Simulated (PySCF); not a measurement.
IAO charges from PBE0/pcSseg-1 densities (PySCF) at GFN2-xTB geometries, gas phase, one conformer each. Species are given as SMILES. The IAO scheme counts the electrons in orthogonalised intrinsic atomic orbitals, a minimal basis polarised so that it spans the occupied orbitals exactly.

Question: Rank these species by the lowest charge on any of their atoms, lowest value first.
A. `C=CC1=C(C)P1N(C)CC`
B. `CP(CC#N)C1CCCC1`
C. `COC1=CC[P@@](C)(=S)C1`
D. `Cc1cnsc1`
E. `Cc1pccn1C(C)(C)C`
F. `C=CC[C@H](C)F`

Answer: C (-0.653 e), B (-0.614 e), A (-0.466 e), D (-0.453 e), F (-0.439 e), E (-0.427 e).

For each of these, name the hydrogen and the heavy atom of highest charge and the atom of lowest charge, and give the mean charge of the hydrogens: `[CH2:1]=[CH:2][C:3]1=[C:4]([CH3:5])[P:6]1[N:7]([CH3:8])[CH2:9][CH3:10]`; `[CH2:1]=[CH:2][CH2:3][C@H:4]([CH3:5])[F:6]`; `[CH3:1][P:2]([CH2:3][C:4]#[N:5])[CH:6]1[CH2:7][CH2:8][CH2:9][CH2:10]1`; `[CH3:1][c:2]1[p:3][cH:4][cH:5][n:6]1[C:7]([CH3:8])([CH3:9])[CH3:10]`; `[CH3:1][O:2][C:3]1=[CH:4][CH2:5][P@@:6]([CH3:7])(=[S:8])[CH2:9]1`; `[CH3:1][c:2]1[cH:3][n:4][s:5][cH:6]1`.

```csv
SMILES,H of highest charge,its q (e),heavy atom of highest charge,its q (e),atom of lowest charge,its q (e),mean q of all H (e)
C=CC1=C(C)P1N(C)CC,H on C5 (methyl hydrogen),+0.169,P6 (three-coordinate phosphorus),+0.519,N7 (nitrogen bonded to 2 C and P),-0.466,+0.145
C=CC[C@H](C)F,H on C3 or H on C5,+0.154,C4 (sp3 C–F carbon),+0.193,C5 (methyl carbon),-0.439,+0.147
CP(CC#N)C1CCCC1,H on C3 (methylene hydrogen),+0.188,P2 (phosphine phosphorus),+0.508,C1 (sp3 carbon bound to phosphorus),-0.614,+0.147
Cc1pccn1C(C)(C)C,H on C4 or H on C1,+0.161,P3 (phosphorus bonded to 2 C),+0.223,C4 (aromatic CH carbon),-0.427,+0.147
COC1=CC[P@@](C)(=S)C1,H on C9 (methylene hydrogen),+0.178,P6 (phosphorus bonded to 3 C and S),+1.091,C7 (sp3 carbon bound to phosphorus),-0.653,+0.161
Cc1cnsc1,H on C6 (aromatic hydrogen),+0.174,S5 (ring sulfur),+0.506,N4 (pyridine-type nitrogen),-0.453,+0.161
```

'Or' marks atoms within 0.002 e of each other.

Run times: 6 timed runs behind this (PBE0/pcSseg-1 NMR shielding; inputs of 11 to 24 atoms) took 14 s to 2 min of wall time each (median 65 s), on one thread of Arm Neoverse V1 (where recorded). Some hosts were shared with other jobs.
